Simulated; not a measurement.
Values are calculated unless marked as measured or tabulated.
Question: All-electron atom: the fermium ion Fm8+ in [Rn] 5f6. Code: a radial shooting solver on a logarithmic mesh with Libxc functionals. Model: scalar-relativistic Kohn-Sham, PBEsol, spin-unpolarised, spherical densities, point nucleus. Some entries of the table are withheld. Estimate them.

orbital,occ.,eigenvalue (hartree),<r^2> (bohr^2)
1s,2,-5258.257,(1)
2s,2,-1020.085,0.003015
2p,6,-818.7052,(2)
3s,2,-267.9737,0.01937
3p,6,-213.2093,(3)
3d,10,-172.1832,(4)
4s,2,-75.13676,(5)
4p,6,-57.33265,0.1054
4d,10,-41.70487,0.1139
4f,14,-25.90884,0.1075
5s,2,-21.07483,0.3551
5p,6,(6),0.4563
5d,10,-9.88198,0.5986
6s,2,-6.53559,1.478
6p,6,-4.90938,2.051
5f,6,-4.76778,0.9789

Answer: 
(1) 1s <r^2> (bohr^2): 0.0002039
(2) 2p <r^2> (bohr^2): 0.002845
(3) 3p <r^2> (bohr^2): 0.02162
(4) 3d <r^2> (bohr^2): 0.01815
(5) 4s <r^2> (bohr^2): 0.08782
(6) 5p eigenvalue (hartree): -15.31751

Time and hardware: the run behind this took 0.15 s of wall time on one thread (processor not recorded).
